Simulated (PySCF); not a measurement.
NICS in isomers of C7H9N.

Definitions: NICS(0) = −σiso at the ring centroid; NICS(1) = −σiso and NICS(1)zz = −σzz at ±1 Å along the ring normal z. Level: GIAO PBE0/pcSseg-1 (PySCF, non-relativistic, gas phase) on the GFN2-xTB geometries, one conformer each. Atom numbers follow the mapped SMILES.

Question: Order these rings by mean NICS(1)zz, lowest (most negative) first (ppm).
A. ring C3–C4–C5–C6–C7–C8 in `[CH3:1][NH:2][c:3]1[cH:4][cH:5][cH:6][cH:7][cH:8]1`
B. ring C3–C4–C8 in `[CH2:1]=[N:2][C@@H:3]1[C@@H:4]2[CH:5]=[CH:6][CH2:7][C@H:8]12`
C. ring C2–C3–C4–C5–C6–N8 in `[CH3:1][c:2]1[cH:3][cH:4][cH:5][c:6]([CH3:7])[n:8]1`
D. ring C3–C4–C5–C8 in `[CH3:1][CH:2]=[C:3]1[CH2:4][CH:5]([C:6]#[N:7])[CH2:8]1`
E. ring C3–C4–C5–C6–N7–C8 in `[CH3:1][CH2:2][c:3]1[cH:4][cH:5][cH:6][n:7][cH:8]1`

Answer: E (-28.5), C (-26.7), A (-25.6), B (-19.9), D (3.1).

```tsv
SMILES	ring	NICS(0)	NICS(1)	NICS(1)zz	HOMA	rms pucker (Å)	ring atoms with four or more neighbours
CCc1cccnc1	6-membered ring with N; formal bonds all aromatic	-7.5	-11.3	-28.5	0.99	0.00	0
Cc1cccc(C)n1	6-membered ring with N; formal bonds all aromatic	-7.0	-10.9	-26.7	0.99	0.00	0
CNc1ccccc1	6-membered carbocycle; formal bonds all aromatic	-8.3	-10.4	-25.6	0.99	0.00	0
C=N[C@@H]1[C@@H]2C=CC[C@@H]21	3-membered carbocycle; formal bonds all single	-38.5	-6.8	-19.9	–	0.00	3
CC=C1CC(C#N)C1	4-membered carbocycle; formal bonds all single	2.6	-0.5	3.1	–	0.02	3
```

NICS(0) gives another order. The isotropic NICS(1) gives the same order. HOMA uses Krygowski's 1993 parameters; it is left out where a ring has a four-coordinate atom, a triple bond, no multiple bond or a kind of bond without parameters. NICS(1) and NICS(1)zz are means over the two faces.

Run times: 4 timed runs behind this (PBE0/pcSseg-1 NMR shielding; inputs of 17 atoms) took 18 to 46 s of wall time each, on one thread (processor not recorded).
